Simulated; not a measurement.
`C[SiH2][AlH][OH]` + `[AlH2][SiH2]Cl` → `C[SiH2][SiH]([AlH2])Cl` + `[OH][AlH2]`  (formal exchange of groups at the Si–Al bond)

Calculated with an electronic-structure code (gas phase, PBE0-D4/def2-TZVP geometries, no zero-point term in ΔE). CCSD(T)/CBS is the MP2 limit (def2-TZVPP, def2-QZVPP) plus CCSD(T) − MP2 in def2-TZVPP, frozen cores. This one scheme is used for every species. Functionals use def2-TZVPP. B3LYP here is the variant with VWN-RPA as its local correlation; programs differ in this. Each species was taken in one conformer, which may not be the lowest.

`C[SiH2][AlH][OH]`:

```xyz
11

C    -1.483    0.941    0.471
Si   -0.571   -0.697    0.628
Al    1.541   -0.763   -0.611
O     1.974    0.691   -1.383
H    -1.728    1.147   -0.573
H    -0.862    1.763    0.834
H    -2.411    0.929    1.047
H    -0.300   -0.983    2.070
H    -1.454   -1.810    0.161
H     2.520   -2.011   -0.751
H     2.776    0.792   -1.893
```

`[AlH2][SiH2]Cl`:

```xyz
7

Al    0.424   -0.360    1.326
Si   -0.094    0.146   -1.021
Cl   -1.912    1.158   -0.843
H     1.224    0.696    2.199
H    -0.138   -1.690    1.984
H    -0.340   -1.016   -1.917
H     0.837    1.066   -1.728
```

`C[SiH2][SiH]([AlH2])Cl`:

Cartesian coordinates in Å:
```
C -0.172 -2.060 -0.447
Si -0.158 -0.407 -1.337
Si -0.638 1.324 0.171
Al 1.055 1.560 1.931
Cl -0.843 3.097 -0.905
H 0.068 -2.870 -1.139
H -1.157 -2.261 -0.018
H 0.560 -2.077 0.363
H -1.154 -0.392 -2.445
H 1.186 -0.152 -1.929
H -1.975 1.034 0.774
H 1.838 2.920 2.164
H 1.390 0.283 2.819
```

`[OH][AlH2]`:

```xyz
5

O    -0.040    0.840    0.879
Al   -0.036   -0.471   -0.196
H     0.155    1.738    0.616
H     0.302   -0.230   -1.726
H    -0.382   -1.877    0.428
```

```tsv
level	ΔE (kcal/mol)	difference from CCSD(T)/CBS
PBE-D4	-1.7	-0.1
r2SCAN-D4	-2.0	-0.4
PBE0-D4	-1.7	-0.1
B3LYP-D4	-1.9	-0.3
ωB97X-V	-1.5	0.1
ωB97M-V	-2.0	-0.4
B2PLYP	-0.9	0.7
PBE	-0.6	1.0
r2SCAN	-1.6	0.0
PBE0	-0.7	0.9
B3LYP	-0.2	1.4
HF/def2-TZVPP	0.2	1.8
MP2/def2-TZVPP	-2.2	-0.6
SCS-MP2/def2-TZVPP	-1.5	0.1
CCSD/def2-TZVPP	-0.9	0.7
CCSD(T)/def2-TZVPP	-1.3	0.3
HF/def2-QZVPP	0.1	1.7
MP2/def2-QZVPP	-2.4	-0.8
SCS-MP2/def2-QZVPP	-1.7	-0.1
HF/CBS(def2)	0.1	1.7
MP2/CBS(def2)	-2.6	-1.0
CCSD/CBS(def2)	-1.2	0.4
CCSD(T)/CBS	-1.6	0
```

Largest T1 diagnostic among the species: 0.012.

In def2-TZVPP, CCSD(T) changes the Hartree–Fock value by −1.4 kcal/mol (the triples alone add −0.4 kcal/mol) and MP2 changes it by −2.4 kcal/mol. The D4 term adds −1.7 kcal/mol with B3LYP and −1.0 kcal/mol with PBE0; it sums over pairs of atoms, weighted by their polarisabilities, and B3LYP, whose exchange is more repulsive, gets the larger term.

CCSD(T)/CBS has its own doubt, a few kJ/mol and more with outer-core shells, so smaller differences from it don't rank the levels.

Wall times of runs on species here (5 to 13 atoms): PBE-D4/def2-TZVPP single point (4 runs), 0.7 to 6.5 s each; B3LYP-D4/def2-TZVPP single point (4 runs), 0.85 to 15 s each; wB97X-V/def2-TZVPP single point (4 runs), 2.2 to 23 s each; MP2/def2-QZVPP single point (3 runs), 12 to 61 s each; PBE0-D4/def2-TZVP relaxation (4 runs), 2.9 s to 2.6 min each; CCSD(T)/def2-TZVPP single point (4 runs), 2.9 s to 22 min each. They ran on 2 to 4 threads of various Arm Neoverse and Intel Xeon processors (where recorded). Some hosts were shared, and the program was a development build.
